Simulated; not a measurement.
Basis-set series for CH7NOSSi, SMILES `CO[SiH](N)S`. Charge 0, multiplicity 1. All single points use the PBE0-D4/def2-TZVP geometry. It is one conformer, not always the lowest.

| functional | basis | functions | energy (Eh) | HOMO (eV) | LUMO (eV) |
| --- | --- | --- | --- | --- | --- |
| PBE0-D4 | def2-TZVPP | 275 | -859.73120 | -7.36 | 0.59 |
| PBE0-D4 | def2-QZVPP | 521 | -859.76405 | -7.41 | 0.34 |
| ωB97M-V | def2-TZVPP | 275 | -860.06755 | -9.58 | 2.28 |
| ωB97M-V | def2-QZVPP | 521 | -860.09871 | -9.63 | 1.72 |

**Question.** Give the rows for def2-SVP. (Estimate.)

**Answer.** The program gave:
| functional | basis | functions | energy (Eh) | HOMO (eV) | LUMO (eV) |
| --- | --- | --- | --- | --- | --- |
| PBE0-D4 | def2-SVP | 113 | -859.27588 | -7.18 | 1.10 |
| ωB97M-V | def2-SVP | 113 | -859.60568 | -9.36 | 3.04 |

Positive LUMOs are unbound and depend on the basis.

Wall-clock times of runs on this molecule (12 atoms): PBE0-D4/def2-SVP single point, 0.45 s; PBE0-D4/def2-TZVP vibrational analysis, 72 s. They ran on 4 threads of AMD EPYC 9R45. The hosts were shared with other jobs. The program was a development build.
